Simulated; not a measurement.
Species: He+. Configuration: 1s1.

Method: non-relativistic Kohn-Sham, TASK exchange with Perdew-Wang LDA correlation, spin-polarised, spherical densities, point nucleus; open shells are filled with parallel spins first; meta-GGA in the generalised Kohn-Sham scheme; computed with a radial shooting solver on a logarithmic mesh with Libxc functionals.

Energy parts (eV):
part                    energy
total                  -55.229
kinetic                 54.734
electron-nucleus      -109.153
Hartree                 17.009
exchange-correlation   -17.819

Orbitals (lengths in bohr, moments of r in powers of bohr):
orbital  occ.  eigenvalue (eV)  <1/r>
1s up       1         -44.0787  2.006

The highest occupied level is 1s up at -44.079 eV. Summed over all electrons, <r^2> = 0.7558 bohr^2, which gives a Langevin (diamagnetic) susceptibility term of -0.599 x 10^-6 cm^3/mol. The density falls to 0.001 e/bohr^3 at r = 1.97 bohr. Virial ratio -V/T = 2.00905. Spin moment in Bohr magnetons: 1. The spin density at the nucleus is 2.591 e/bohr^3 (1s 2.591), a Fermi contact field of 136 T. For comparison, the ionisation energy in NIST's Atomic Spectra Database is 54.418 eV (theoretical). In exact Kohn-Sham theory the highest level is minus the ionisation energy, but local and semilocal functionals leave it too shallow, through self-interaction and a potential that decays too fast; potentials with the right tail come closer. The electron density at the nucleus is 2.591 e/bohr^3.

Run time: the calculation behind this needed 0.04 s of wall time on one thread (processor not recorded).
